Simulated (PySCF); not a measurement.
# How the method moves the HOMO and LUMO of `N#CC1CCCC1`

Compound: C6H9N.
Geometry (PBE0-D3(BJ)/def2-SVP, Å), atoms numbered from 1 in this order:
```xyz
16
C6H9N angstrom
N      2.7805    0.7289   -1.2062
C      2.0126    0.5710   -0.3539
C      1.0263    0.3681    0.7023
C     -0.1778    1.3406    0.5702
C     -1.2943    0.4881   -0.0237
C     -1.1031   -0.8546    0.6729
C      0.4129   -1.0642    0.6480
H      1.5487    0.5360    1.6571
H      0.0663    2.2331   -0.0224
H     -0.4644    1.6831    1.5766
H     -2.2927    0.9251    0.1269
H     -1.1457    0.3741   -1.1110
H     -1.4632   -0.7857    1.7134
H     -1.6497   -1.6811    0.1954
H      0.7129   -1.5578   -0.2881
H      0.7786   -1.6928    1.4718
```

Basis pcSseg-1 throughout (PySCF), one geometry. Geometry: PBE0-D3(BJ)/def2-SVP, one conformer, isolated molecule.

Problem. How do the orbital energies, the gap and the dipole change with the method?

Solution. 
```csv
method,kind,HOMO (eV),LUMO (eV),gap (eV),μ (D),SCF cycles
BLYP,GGA,-7.50,-0.34,7.15,4.19,14
OPBE,GGA,-7.61,-0.22,7.39,4.19,14
KT2,GGA,-7.66,-0.46,7.19,4.21,15
KT3,GGA,-7.66,-0.45,7.21,4.14,14
BP86,GGA,-7.76,-0.44,7.32,4.26,14
B97-2,global hybrid,-8.73,0.50,9.23,4.30,14
PBE0,global hybrid,-9.00,0.51,9.51,4.31,14
BHandHLYP,global hybrid,-10.20,1.31,11.51,4.38,12
```

The HOMO spans 2.70 eV, from BLYP down to BHandHLYP, and the gap runs from 7.15 eV (BLYP) to 11.51 eV (BHandHLYP). Over the methods BLYP (0 %), OPBE (0 %), KT2 (0 %), KT3 (0 %), BP86 (0 %), B97-2 (21 %), PBE0 (25 %), BHandHLYP (50 %), a straight line through the gap against the share of exact exchange rises by 0.87 eV for each 10 % (correlation coefficient 0.998). The dipole ranges from 4.14 D (KT3) to 4.38 D (BHandHLYP). This basis has no diffuse functions.

The vertical ΔSCF ionisation energy at wB97X-D/def2-SVPD is 11.26 eV; −ε(HOMO) comes closest to it with BHandHLYP (10.20 eV).

Time and hardware: 9 timed runs behind this (inputs of 16 atoms) needed 16 s to 2.9 min of wall time each (median 43 s), on one thread (processor not recorded). Of these: B97-2/pcSseg-1 NMR shielding, 16 s; BHandHLYP/pcSseg-1 NMR shielding, 30 s; OPBE/pcSseg-1 NMR shielding, 43 s; KT3/pcSseg-1 NMR shielding, 43 s; BP86/pcSseg-1 NMR shielding, 44 s; TDDFT wB97X-D/def2-SVPD, 2.9 min. Each time covers all that its run computed.
